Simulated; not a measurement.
Reactions of `C[NH][GeH]([F])[Cl]`.

Program: an electronic-structure code. Geometries: PBE0-D4/def2-TZVP. ΔE: electronic, gas phase. CCSD(T)/CBS is the MP2 limit (def2-TZVPP, def2-QZVPP) plus CCSD(T) − MP2 in def2-TZVPP, frozen cores. DFT in def2-TZVPP. B3LYP here is the variant with VWN-RPA as its local correlation; programs differ in this. def2 core potentials past Kr. For Ge, Hf, In, Se, Sn outer-core shells are correlated without core-valence functions, which leaves a few kJ/mol of doubt a bond. Scalar relativity is left out up to krypton. One conformer a species, not always the lowest.

| reaction | ωB97M-V (kJ/mol) | PBE-D4 (kJ/mol) | B3LYP-D4 (kJ/mol) | CCSD(T)/CBS(def2) (kJ/mol) |
| --- | --- | --- | --- | --- |
| `C[NH][GeH]([F])[Cl]` + `[NH2][SnH2][OH]` → `[NH2][GeH]([F])[Cl]` + `C[NH][SnH2][OH]` | -4 | -4 | -4 | -4 |
| `C[NH][GeH]([F])[Cl]` + `N#CC[SeH]` → `C[Se]CC#N` + `[NH2][GeH]([F])[Cl]` | -52 | -51 | -49 | -54 |
| `C[NH][GeH]([F])[Cl]` + `[Cl][Hf]([Cl])([Cl])[SeH]` → `C[Se][Hf]([Cl])([Cl])[Cl]` + `[NH2][GeH]([F])[Cl]` | -34 | -34 | -31 | -36 |
| `C[NH][GeH]([F])[Cl]` + `C#[C][In]([F])[Cl]` → `C[NH][GeH]([Cl])[Cl]` + `C#[C][In]([F])[F]` | 50 | 43 | 48 | 49 |
| `C[NH][GeH]([F])[Cl]` + `N=C([SiH3])[SeH]` → `C[NH][GeH2][F]` + `N=C([SeH])[SiH2]Cl` | -22 | -21 | -20 | -23 |

Largest T1 diagnostic: 0.017, for `C#[C][In]([F])[F]`.

Wall times of runs on species here (6 to 11 atoms): PBE-D4/def2-TZVPP single point (14 runs), 1.6 to 33 s each on 2 to 4 threads; CCSD(T)/def2-TZVPP single point (14 runs), 6.5 s to 9 min each on 2 to 4 threads, plus one NVIDIA H100 GPU for 2 of the runs. They ran on various AMD EPYC and Arm Neoverse processors (where recorded). Some hosts and some GPUs were shared with other jobs. The program was a development build.
